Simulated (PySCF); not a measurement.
³³S chemical shifts

Level of theory: GIAO PBE0/pcSseg-1 shieldings, GFN2-xTB structure, in PySCF 2.14.0 with density-fitted response routines (one conformer, rapidly exchanging positions averaged, non-relativistic Hamiltonian, no solvent model).

Shieldings were converted by a linear fit to measured shifts: ³³S (scatter 33.3 ppm rms vs sulfate, solution or neat liquid). A few per cent of atoms miss by over 2 rms, more outside the fitted compound classes.

(1) Give the ³³S shifts of `C=CC1=CC(C)=C([SiH3])[P@@H]1=S`, `[SiH3]Oc1ccccc1S`, `CN[SiH2]S[C@@H](C)CS`.

(2) Order these by ³³S shift, lowest first.
A. C#CC(=C)[SiH2]OC(C)=S
B. C=Cc1cc(S[SiH3])co1
C. C#C[Si@H](OC=C)SC=C
D. C#C[Si@@H](O[SiH3])[Si@H](C)S[SiH3]

Results:

(1) 
```tsv
compound	environment	δ (ppm)
C=CC1=CC(C)=C([SiH3])[P@@H]1=S	sulfur bonded to P	-585
[SiH3]Oc1ccccc1S	thiol sulfur	-384
[CH3:1][NH:2][SiH2:3][S:4][C@@H:5]([CH3:6])[CH2:7][SH:8]	S8: thiol sulfur	-402
[CH3:1][NH:2][SiH2:3][S:4][C@@H:5]([CH3:6])[CH2:7][SH:8]	S4: sulfur bonded to C, Si	-446
```

(2) D (-619 ppm, sulfur bonded to 2 Si), B (-474 ppm, sulfur bonded to C, Si), C (-368 ppm, sulfur bonded to C, Si), A (137 ppm, thione sulfur).

Cost: 7 timed runs behind this (PBE0/pcSseg-1 NMR shielding; inputs of 17 to 21 atoms) took 44 s to 3.8 min of wall time each (median 66 s), on one thread of various Arm Neoverse and Intel Xeon processors (where recorded). Some hosts were shared, so the times are rough.
